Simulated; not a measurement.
Basis-set extrapolation for C2H4Cl2Si, SMILES `Cl[Si]1(Cl)CC1` (PBE0-D4/def2-TZVP geometry, frozen core). Multiplicity 1, RHF reference.

```tsv
	def2-TZVPP	def2-QZVPP
HF	-1286.126981	-1286.164950
MP2 correlation	-0.829509	-0.899361
CCSD(T) correlation	-0.922338	not run
```

Energies in hartree. Use E(X) = E(∞) + A·exp(−7.88·√X) for Hartree–Fock and E(X) = E(∞) + B·X^(−2.97) for correlation, with X = 3 and 4, and add CCSD(T) minus MP2 of the smaller set to the MP2 limit.

What is the CCSD(T) energy at the basis-set limit?

HF limit: -1286.164950 + (-0.037969) × 0.13774 = -1286.17018. MP2 limit: -0.899361 + (-0.069852) × 0.74074 = -0.95110. Higher-order term: -0.922338 − (-0.829509) = -0.09283. Total: -1287.21411 hartree, 432.7 kJ/mol below CCSD(T)/def2-TZVPP.

Wall times of runs on this molecule (9 atoms): PBE0-D4/def2-TZVPP single point, 3.9 s; PBE0-D4/def2-TZVP vibrational analysis, 2.7 min. They ran on 4 threads of Arm Neoverse V1. The hosts were shared, and the program was a development build.
